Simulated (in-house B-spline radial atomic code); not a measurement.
Ionisation energies with and without relativity, with size and susceptibility from the Dirac run. Dirac energy differences include first-order Breit, QED and recoil terms. NIST's values go from ground level to ground level; the uncertainty of those that are theory runs from under 0.1 % in few-electron ions to several per cent in heavy many-electron ones. Computed with a B-spline radial code for spherical atoms: non-relativistic Hartree-Fock and Dirac-Hartree-Fock, averages of the configuration (point nuclei without relativity, finite nuclei with it).

For ions that NIST doesn't list, the configuration is carried over from the isoelectronic series.

```csv
ion,configuration,configuration after,ionisation non-relativistic (eV),ionisation Dirac Breit and QED (eV),tabulated value (eV),tabulated kind,radius at density 0.001 (bohr),diamagnetic susceptibility (10⁻⁶ cm³/mol)
C3+,[He] 2s1,1s2,64.35,64.37,64.49352,measured,2.45,-1.6652
Al3+,[He] 2s2 2p6,[He] 2s2 2p5,118.57,118.54,119.9924,measured,1.948,-2.8725
Sc3+,[Ne] 3s2 3p6,[Ne] 3s2 3p5,72.48,72.49,73.4894,measured,2.722,-9.9259
Zn3+,[Ar] 3d9,[Ar] 3d8,59.47,59.03,59.573,measured,2.546,-9.8507
Ge3+,[Ar] 3d10 4s1,[Ar] 3d10,43.98,44.60,45.7155,measured,3.074,-11.618
Rh3+,[Kr] 4d6,[Kr] 4d5,45.93,45.34,42,tabulated theory,3.149,-20.779
Ag3+,[Kr] 4d8,[Kr] 4d7,50.70,50.02,49,tabulated theory,3.043,-20.525
Sn3+,[Kr] 4d10 5s1,[Kr] 4d10,37.84,39.25,40.74,measured,3.36,-22.274
Ce3+,[Xe] 4f1,[Kr] 4d10 5s2 5p6,38.79,34.98,36.906,semi-empirical,3.469,-30.53
Er3+,[Xe] 4f11,[Xe] 4f10,46.86,41.27,42.42,semi-empirical,3.118,-26.137
Pb3+,[Xe] 4f14 5d10 6s1,[Xe] 4f14 5d10,35.88,40.51,42.33256,measured,3.402,-31.236
Es3+,[Rn] 5f10,[Rn] 5f9,48.06,38.55,38.8,semi-empirical,3.332,-38.337
Fl3+,[Rn] 5f14 6d10 7s1,[Rn] 5f14 6d9 7s1,53.76,49.34,-,-,3.498,-44.161
```

Run times: 52 timed runs behind this took 0.01 to 2.4 s of wall time each (median 0.2 s), on one thread (processor not recorded).
